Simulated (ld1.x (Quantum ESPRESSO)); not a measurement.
# LDA (PZ) PAW dataset for niobium, fully relativistic all-electron reference.

Input for ld1.x (Quantum ESPRESSO) 7.5:

```
&input
   title='Nb', zed=41., rel=2, dft='PZ', iswitch=3,
   config='[Kr] 4d2 5s0 5p0', rel_dist='average',
   nld=5, rlderiv=3.40, eminld=-4.0, emaxld=5.0, deld=0.02
 /
 &inputp
   pseudotype=3, lpaw=.true., tm=.true., lloc=-1, rcloc=1.60,
   nlcc=.true., new_core_ps=.true.,
   which_augfun='BG', rmatch_augfun=1.65,
   file_pseudopw='Nb.UPF', file_wfcaegen='ae.wfc', file_wfcncgen='nc.wfc', file_beta='beta', file_chi='chi', file_wfcusgen='us.wfc'
 /
6
5S  1  0   0.00   0.00  1.65  2.25  0.0
5S  1  0   0.00  -1.25  1.65  2.25  0.0
5P  2  1   0.00   0.00  2.80  3.15  0.0
5P  2  1   0.00   0.55  2.80  3.15  0.0
4D  3  2   2.00   0.00  1.60  1.85  0.0
4D  3  2   0.00  -1.10  1.60  1.85  0.0
 &test
   configts(1)='4d2 5s0 5p0'
 /
```

Command:

```bash
ld1.x < Nb.in > Nb.out
```

Output (shortened: banner, matrices, multipoles, cross overlaps and the repeated all-electron block are left out):

```
Program LD1 v.7.5
     --------------------------- All-electron run ----------------------------

     Nb
     dirac relativistic calculation

     atomic number is 41.00
     dft =PZ   lsd =0 sic =0 latt =0  beta=0.20 tr2=1.0E-14
     Exchange-correlation= PZ
                           (   1   1   0   0   0   0   0)
     mesh =1227 r(mesh) = 100.62774 a.u. xmin = -7.00 dx = 0.01250
     1 Ry =  13.60569312 eV, c = 137.03599908

     n l j   nl                  e(Ry)          e(Ha)          e(eV)
     Spin orbit split results
     1 0 0.5 1S 1( 2.00)     -1382.1131      -691.0565    -18804.6063
     2 0 0.5 2S 1( 2.00)      -195.3365       -97.6682     -2657.6883
     2 1 0.5 2P 1( 2.00)      -179.5823       -89.7912     -2443.3422
     2 1 1.5 2P 1( 4.00)      -172.5551       -86.2775     -2347.7316
     3 0 0.5 3S 1( 2.00)       -34.4727       -17.2364      -469.0251
     3 1 0.5 3P 1( 2.00)       -28.5384       -14.2692      -388.2847
     3 1 1.5 3P 1( 4.00)       -27.3982       -13.6991      -372.7711
     4 0 0.5 4S 1( 2.00)        -6.5404        -3.2702       -88.9871
     4 1 0.5 4P 1( 2.00)        -4.8691        -2.4345       -66.2472
     4 1 1.5 4P 1( 4.00)        -4.7050        -2.3525       -64.0154
     3 2 1.5 3D 1( 4.00)       -16.8786        -8.4393      -229.6452
     3 2 2.5 3D 1( 6.00)       -16.6660        -8.3330      -226.7531
     4 2 1.5 4D 1( 0.80)        -2.2732        -1.1366       -30.9280
     4 2 2.5 4D 1( 1.20)        -2.2558        -1.1279       -30.6920
     5 0 0.5 5S 1( 0.00)        -1.8913        -0.9457       -25.7329
     5 1 0.5 5P 1( 0.00)        -1.4812        -0.7406       -20.1525
     5 1 1.5 5P 1( 0.00)        -1.4530        -0.7265       -19.7695
     Averaged results
     1 0     1S 1( 2.00)     -1382.1131      -691.0565    -18804.6063
     2 0     2S 1( 2.00)      -195.3365       -97.6682     -2657.6883
     2 1     2P 1( 6.00)      -174.8975       -87.4488     -2379.6018
     3 0     3S 1( 2.00)       -34.4727       -17.2364      -469.0251
     3 1     3P 1( 6.00)       -27.7782       -13.8891      -377.9423
     4 0     4S 1( 2.00)        -6.5404        -3.2702       -88.9871
     4 1     4P 1( 6.00)        -4.7597        -2.3799       -64.7593
     3 2     3D 1(10.00)       -16.7511        -8.3755      -227.9099
     4 2     4D 1( 2.00)        -2.2628        -1.1314       -30.7864
     5 0     5S 1( 0.00)        -1.8913        -0.9457       -25.7329
     5 1     5P 1( 0.00)        -1.4624        -0.7312       -19.8972

     final scf error:  3.9E-15 reached in  24 iterations

     Etot =   -7628.695016 Ry,   -3814.347508 Ha, -103793.683317 eV

     Ekin =    7894.805436 Ry,    3947.402718 Ha,  107414.300026 eV
     Encl =  -18345.086653 Ry,   -9172.543327 Ha, -249597.619322 eV
     Eh   =    3049.276242 Ry,    1524.638121 Ha,   41487.516795 eV
     Exc  =    -227.690040 Ry,    -113.845020 Ha,   -3097.880816 eV

     normalization and overlap integrals

     s(1S/1S) =  1.000000  <r> =   0.0361  <r2> =    0.0018  r(max) =   0.0235
     s(2S/2S) =  1.000000  <r> =   0.1579  <r2> =    0.0295  r(max) =   0.1335
     s(2P/2P) =  1.000000  <r> =   0.1347  <r2> =    0.0223  r(max) =   0.1040
     s(2P/2P) =  1.000000  <r> =   0.1392  <r2> =    0.0236  r(max) =   0.1080
     s(3S/3S) =  1.000000  <r> =   0.4438  <r2> =    0.2260  r(max) =   0.3961
     s(3P/3P) =  1.000000  <r> =   0.4391  <r2> =    0.2248  r(max) =   0.3815
     s(3P/3P) =  1.000000  <r> =   0.4497  <r2> =    0.2356  r(max) =   0.3912
     s(4S/4S) =  1.000000  <r> =   1.1454  <r2> =    1.4861  r(max) =   1.0242
     s(4P/4P) =  1.000000  <r> =   1.2526  <r2> =    1.7936  r(max) =   1.0903
     s(4P/4P) =  1.000000  <r> =   1.2812  <r2> =    1.8759  r(max) =   1.1179
     s(3D/3D) =  1.000000  <r> =   0.4310  <r2> =    0.2242  r(max) =   0.3325
     s(3D/3D) =  1.000000  <r> =   0.4346  <r2> =    0.2278  r(max) =   0.3367
     s(4D/4D) =  1.000000  <r> =   1.7065  <r2> =    3.4122  r(max) =   1.3999
     s(4D/4D) =  1.000000  <r> =   1.7183  <r2> =    3.4585  r(max) =   1.3999
     s(5S/5S) =  1.000000  <r> =   2.7708  <r2> =    8.5839  r(max) =   2.5509
     s(5P/5P) =  1.000000  <r> =   3.1650  <r2> =   11.2327  r(max) =   2.8905
     s(5P/5P) =  1.000000  <r> =   3.2183  <r2> =   11.6124  r(max) =   2.9637

     ------------------------ End of All-electron run ------------------------

     --------------------- Generating PAW atomic setup --------------------

      Generating local potential from pseudized AE potential:
      Matching radius rcloc =   1.6000

      Local pseudo, rcloc= 1.586 Estimated cut-off energy=     9.28 Ry

      Computing core charge for nlcc:

       r > 1.91 : true rho core
      Core charge pseudized with two Bessel functions
      Integrated core pseudo-charge :   9.63

     Fully relativistic calculation: |psi|^2

     Wfc 5S LC norm =  0.99993946 SC norm =  0.00005908 missing  0.00000146
     Speed at rcutus      0.830 a.u.,  v/c =  0.006058,  (v/c)^2 =  0.00003670

     Wfc 5P LC norm =  0.99995098 SC norm =  0.00004857 missing  0.00000045
     Speed at rcutus      0.564 a.u.,  v/c =  0.004119,  (v/c)^2 =  0.00001696

     Wfc 5P LC norm =  0.99995213 SC norm =  0.00004462 missing  0.00000325
     Speed at rcutus      0.574 a.u.,  v/c =  0.004192,  (v/c)^2 =  0.00001757

     Wfc 4D LC norm =  0.99987384 SC norm =  0.00012612 missing  0.00000004
     Speed at rcutus      1.080 a.u.,  v/c =  0.007880,  (v/c)^2 =  0.00006209

     Wfc 4D LC norm =  0.99987541 SC norm =  0.00012426 missing  0.00000034
     Speed at rcutus      1.087 a.u.,  v/c =  0.007934,  (v/c)^2 =  0.00006294
      Wfc-us  5S rcutus= 2.251  Estimated cut-off energy=    23.67 Ry
      Wfc-us  5S rcutus= 2.251  Estimated cut-off energy=     8.79 Ry
      Wfc-us  5P rcutus= 3.116  Estimated cut-off energy=     7.89 Ry
      Wfc-us  5P rcutus= 3.116  Estimated cut-off energy=     7.84 Ry
      Wfc-us  5P rcutus= 3.116  Estimated cut-off energy=    13.55 Ry
      Wfc-us  5P rcutus= 3.116  Estimated cut-off energy=    13.20 Ry
      Wfc-us  4D rcutus= 1.843  Estimated cut-off energy=    33.75 Ry
      Wfc-us  4D rcutus= 1.843  Estimated cut-off energy=    33.72 Ry
      Wfc-us  4D rcutus= 1.843  Estimated cut-off energy=    38.85 Ry
      Wfc-us  4D rcutus= 1.843  Estimated cut-off energy=    38.60 Ry

     Required augmentation: BG   radius:    1.650000
     Message from routine us2paw:
     WARNING: using Bloechl style augmentation functions is not a good idea, as analytical overlap are not implemented in pwscf: use BESSEL or GAUSS instead.
     Message from routine us2paw:
     WARNING: using Bloechl style augmentation functions is not a good idea, as analytical overlap are not implemented in pwscf: use BESSEL or GAUSS instead.
     Message from routine us2paw:
     WARNING: using Bloechl style augmentation functions is not a good idea, as analytical overlap are not implemented in pwscf: use BESSEL or GAUSS instead.
     Message from routine us2paw:
     WARNING: using Bloechl style augmentation functions is not a good idea, as analytical overlap are not implemented in pwscf: use BESSEL or GAUSS instead.
     [... 1 repeated lines left out ...]
     WARNING: using Bloechl style augmentation functions is not a good idea, as analytical overlap are not implemented in pwscf: use BESSEL or GAUSS instead.
     [... 1 repeated lines left out ...]
     WARNING: using Bloechl style augmentation functions is not a good idea, as analytical overlap are not implemented in pwscf: use BESSEL or GAUSS instead.
     [... 1 repeated lines left out ...]
     WARNING: using Bloechl style augmentation functions is not a good idea, as analytical overlap are not implemented in pwscf: use BESSEL or GAUSS instead.
     [... 1 repeated lines left out ...]
     WARNING: using Bloechl style augmentation functions is not a good idea, as analytical overlap are not implemented in pwscf: use BESSEL or GAUSS instead.
     [... 1 repeated lines left out ...]
     WARNING: using Bloechl style augmentation functions is not a good idea, as analytical overlap are not implemented in pwscf: use BESSEL or GAUSS instead.
     [... 1 repeated lines left out ...]
     WARNING: using Bloechl style augmentation functions is not a good idea, as analytical overlap are not implemented in pwscf: use BESSEL or GAUSS instead.
     [... 1 repeated lines left out ...]
     WARNING: using Bloechl style augmentation functions is not a good idea, as analytical overlap are not implemented in pwscf: use BESSEL or GAUSS instead.
     [... 1 repeated lines left out ...]
     WARNING: using Bloechl style augmentation functions is not a good idea, as analytical overlap are not implemented in pwscf: use BESSEL or GAUSS instead.
     [... 1 repeated lines left out ...]
     WARNING: using Bloechl style augmentation functions is not a good idea, as analytical overlap are not implemented in pwscf: use BESSEL or GAUSS instead.
     [... 1 repeated lines left out ...]
     WARNING: using Bloechl style augmentation functions is not a good idea, as analytical overlap are not implemented in pwscf: use BESSEL or GAUSS instead.
     [... 1 repeated lines left out ...]
     WARNING: using Bloechl style augmentation functions is not a good idea, as analytical overlap are not implemented in pwscf: use BESSEL or GAUSS instead.
     [... 1 repeated lines left out ...]
     WARNING: using Bloechl style augmentation functions is not a good idea, as analytical overlap are not implemented in pwscf: use BESSEL or GAUSS instead.
     [... 1 repeated lines left out ...]
     WARNING: using Bloechl style augmentation functions is not a good idea, as analytical overlap are not implemented in pwscf: use BESSEL or GAUSS instead.
     [... 1 repeated lines left out ...]
     WARNING: using Bloechl style augmentation functions is not a good idea, as analytical overlap are not implemented in pwscf: use BESSEL or GAUSS instead.
     [... 1 repeated lines left out ...]
     WARNING: using Bloechl style augmentation functions is not a good idea, as analytical overlap are not implemented in pwscf: use BESSEL or GAUSS instead.
     [... 1 repeated lines left out ...]
     WARNING: using Bloechl style augmentation functions is not a good idea, as analytical overlap are not implemented in pwscf: use BESSEL or GAUSS instead.
     [... 1 repeated lines left out ...]
     WARNING: using Bloechl style augmentation functions is not a good idea, as analytical overlap are not implemented in pwscf: use BESSEL or GAUSS instead.
     [... 1 repeated lines left out ...]
     WARNING: using Bloechl style augmentation functions is not a good idea, as analytical overlap are not implemented in pwscf: use BESSEL or GAUSS instead.
     [... 1 repeated lines left out ...]
     WARNING: using Bloechl style augmentation functions is not a good idea, as analytical overlap are not implemented in pwscf: use BESSEL or GAUSS instead.
     [... 1 repeated lines left out ...]
     WARNING: using Bloechl style augmentation functions is not a good idea, as analytical overlap are not implemented in pwscf: use BESSEL or GAUSS instead.
     [... 1 repeated lines left out ...]
     WARNING: using Bloechl style augmentation functions is not a good idea, as analytical overlap are not implemented in pwscf: use BESSEL or GAUSS instead.
     Gaussians generated with zeta:    11.111111

     Estimated PAW energy = -231.474722 Ryd

     ------------------- End of pseudopotential generation -------------------

     Computing logarithmic derivative in   3.37940

       Warning: n=1, l=0 expected 0 nodes, found 1
       Setting wfc to zero for this iteration
       (This warning will only be printed once per wavefunction)

       Zero norm: self consistency problem; state:  3 (l=  0, j=0.5)
     Computing logarithmic derivative in   3.37940
     Computing the partial wave expansion
     R is outside the sphere for l=    0 j= 0.50
     R is outside the sphere for l=    0 j= 0.50
     R is outside the sphere for l=    1 j= 0.50
     R is outside the sphere for l=    1 j= 0.50
     R is outside the sphere for l=    1 j= 1.50
     R is outside the sphere for l=    1 j= 1.50
     R is outside the sphere for l=    2 j= 1.50
     R is outside the sphere for l=    2 j= 1.50
     R is outside the sphere for l=    2 j= 2.50
     R is outside the sphere for l=    2 j= 2.50

     ---------------------- Testing the pseudopotential ----------------------

     Nb
     dirac relativistic calculation

     atomic number is 41.00   valence charge is  5.00
     dft = SLA  PZ   NOGX NOGC   lsd =0 sic =0 latt =0  beta=0.20 tr2=1.0E-14
     mesh =1227 r(mesh) = 100.62774 xmin = -7.00 dx = 0.01250

     n l  j  nl             e AE (Ry)       e PS (Ry)    De AE-PS (Ry)
     3 2 1.5 4D   1( 0.80)       -2.27317       -2.27317       -0.00000
     3 2 2.5 4D   1( 1.20)       -2.25582       -2.25583        0.00001
     1 0 0.5 5S   1( 0.00)       -1.89134       -1.89134        0.00000
     2 1 0.5 5P   1( 0.00)       -1.48118       -1.48118        0.00000
     2 1 1.5 5P   1( 0.00)       -1.45303       -1.45303        0.00000

     eps = 5.0E-16  iter =  3

     Etot =   -7628.695016 Ry,   -3814.347508 Ha, -103793.683317 eV
     Etotps =  -231.474730 Ry,    -115.737365 Ha,   -3149.374136 eV

     Ekin =      18.879012 Ry,       9.439506 Ha,     256.862039 eV
     Encl =     -24.773431 Ry,     -12.386716 Ha,    -337.059703 eV
     Ehrt =       2.109725 Ry,       1.054863 Ha,      28.704273 eV
     Ecxc =    -227.690035 Ry,    -113.845018 Ha,   -3097.880745 eV
     (Ecc =     -12.290242 Ry,      -6.145121 Ha,    -167.217264 eV)

     ---------------------- End of pseudopotential test ----------------------
```

Generation and configuration tests took about 2.2 s on one core of a shared server CPU.

Transferability test of the new file with ld1.x, input:

```
&input
   title='Nb', zed=41., rel=2, dft='PZ', iswitch=2,
   config='[Kr] 4d2 5s0 5p0', rel_dist='average'
 /
 &test
   file_pseudo='Nb.UPF', nconf=8,
   configts(1)='4d2 5s0 5p0',
   configts(2)='4d4 5s1 5p0',
   configts(3)='4d4 5s0 5p0',
   configts(4)='4d3 5s0 5p0',
   configts(5)='4d5 5s0 5p0',
   configts(6)='4d3 5s1 5p1',
   configts(7)='4d4 5s0 5p1',
   configts(8)='4d3 5s2 5p0'
 /
```

```bash
ld1.x < Nb.test.in > Nb.test.out
```

Pseudopotential blocks of its output, shortened (energy terms left out; the distinct warnings before each block abridged to one line each):

```
     Warning: n=1, l=0 expected 0 nodes, found 1
     ---------------------- Testing the pseudopotential ----------------------

     n l  j  nl             e AE (Ry)       e PS (Ry)    De AE-PS (Ry)
     3 2 1.5 4D   1( 0.80)       -2.27317       -2.27317       -0.00000
     3 2 2.5 4D   1( 1.20)       -2.25582       -2.25583        0.00001
     1 0 0.5 5S   1( 0.00)       -1.89134       -1.89134        0.00000
     2 1 0.5 5P   1( 0.00)       -1.48118       -1.48118        0.00000
     2 1 1.5 5P   1( 0.00)       -1.45303       -1.45303        0.00000

     eps = 5.0E-16  iter =  3

     Etot =   -7628.695016 Ry,   -3814.347508 Ha, -103793.683318 eV
     Etotps =  -231.474730 Ry,    -115.737365 Ha,   -3149.374136 eV

     ---------------------- End of pseudopotential test ----------------------
```

The test run then stopped with an error in new_paw_hamiltonian: “negative rho”.
